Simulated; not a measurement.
The geometry has D3d symmetry (within 0.05 Å) and had no frequency check at the DFT level, so a distortion to lower symmetry isn't ruled out.

## Ge14H20 nanodot (charge 0, multiplicity 1)

Level of theory: PBE0-D3(BJ)/def2-SVP // PBE-D3(BJ)/def2-SVP.

```yaml
HOMO: -7.04 eV
dipole_moment: 0.000 e·Å
LUMO: -0.81 eV
HOMO–LUMO gap: 6.23 eV
vertical ionisation energy (Delta-SCF): 8.15 eV
total_energy: -29083.1527 Ha
```

Bonded distances (Å): Ge1–Ge2 2.453, Ge1–Ge3 2.453, Ge1–Ge7 2.450, Ge1–H15 1.561, Ge2–Ge4 2.453, Ge2–Ge11 2.450, Ge2–H16 1.561, Ge3–Ge5 2.453, Ge3–Ge12 2.450, Ge3–H17 1.561, Ge4–Ge6 2.453, Ge4–Ge9 2.450, Ge4–H18 1.561, Ge5–Ge6 2.453, Ge5–Ge10 2.450, Ge5–H19 1.561, Ge6–Ge14 2.450, Ge6–H20 1.561, Ge7–Ge8 2.449, Ge7–H21 1.558, Ge7–H22 1.558, Ge8–Ge9 2.449, Ge8–Ge10 2.449, Ge8–H23 1.560, Ge9–H24 1.558, Ge9–H25 1.558, Ge10–H26 1.558, Ge10–H27 1.558, Ge11–Ge13 2.449, Ge11–H28 1.558, Ge11–H29 1.558, Ge12–Ge13 2.449, Ge12–H30 1.558, Ge12–H31 1.558, Ge13–Ge14 2.449, Ge13–H32 1.560, Ge14–H33 1.558, Ge14–H34 1.558. Angles (°): Ge2–Ge1–Ge3 108.9, Ge2–Ge1–Ge7 110.1, Ge2–Ge1–H15 108.9, Ge3–Ge1–Ge7 110.1, Ge3–Ge1–H15 108.9, Ge7–Ge1–H15 109.9, Ge1–Ge2–Ge4 108.9, Ge1–Ge2–Ge11 110.1, Ge1–Ge2–H16 108.9, Ge4–Ge2–Ge11 110.1, Ge4–Ge2–H16 108.9, Ge11–Ge2–H16 109.9, Ge1–Ge3–Ge5 108.9, Ge1–Ge3–Ge12 110.1, Ge1–Ge3–H17 108.9, Ge5–Ge3–Ge12 110.1, Ge5–Ge3–H17 108.9, Ge12–Ge3–H17 109.9, Ge2–Ge4–Ge6 108.9, Ge2–Ge4–Ge9 110.1, Ge2–Ge4–H18 108.9, Ge6–Ge4–Ge9 110.1, Ge6–Ge4–H18 108.9, Ge9–Ge4–H18 109.9, Ge3–Ge5–Ge6 108.9, Ge3–Ge5–Ge10 110.1, Ge3–Ge5–H19 108.9, Ge6–Ge5–Ge10 110.1, Ge6–Ge5–H19 108.9, Ge10–Ge5–H19 109.9, Ge4–Ge6–Ge5 108.9, Ge4–Ge6–Ge14 110.1, Ge4–Ge6–H20 108.9, Ge5–Ge6–Ge14 110.1, Ge5–Ge6–H20 108.9, Ge14–Ge6–H20 109.9, Ge1–Ge7–Ge8 109.2, Ge1–Ge7–H21 109.9, Ge1–Ge7–H22 109.9, Ge8–Ge7–H21 109.9, Ge8–Ge7–H22 109.9, H21–Ge7–H22 108.0, Ge7–Ge8–Ge9 109.6, Ge7–Ge8–Ge10 109.6, Ge7–Ge8–H23 109.3, Ge9–Ge8–Ge10 109.6, Ge9–Ge8–H23 109.3, Ge10–Ge8–H23 109.3, Ge4–Ge9–Ge8 109.2, Ge4–Ge9–H24 109.9, Ge4–Ge9–H25 109.9, Ge8–Ge9–H24 109.9, Ge8–Ge9–H25 109.9, H24–Ge9–H25 108.0, Ge5–Ge10–Ge8 109.2, Ge5–Ge10–H26 109.9, Ge5–Ge10–H27 109.9, Ge8–Ge10–H26 109.9, Ge8–Ge10–H27 109.9, H26–Ge10–H27 108.0, Ge2–Ge11–Ge13 109.2, Ge2–Ge11–H28 109.9, Ge2–Ge11–H29 109.9, Ge13–Ge11–H28 109.9, Ge13–Ge11–H29 109.9, H28–Ge11–H29 108.0, Ge3–Ge12–Ge13 109.2, Ge3–Ge12–H30 109.9, Ge3–Ge12–H31 109.9, Ge13–Ge12–H30 109.9, Ge13–Ge12–H31 109.9, H30–Ge12–H31 108.0, Ge11–Ge13–Ge12 109.6, Ge11–Ge13–Ge14 109.6, Ge11–Ge13–H32 109.3, Ge12–Ge13–Ge14 109.6, Ge12–Ge13–H32 109.3, Ge14–Ge13–H32 109.3, Ge6–Ge14–Ge13 109.2, Ge6–Ge14–H33 109.9, Ge6–Ge14–H34 109.9, Ge13–Ge14–H33 109.9, Ge13–Ge14–H34 109.9, H33–Ge14–H34 108.0.
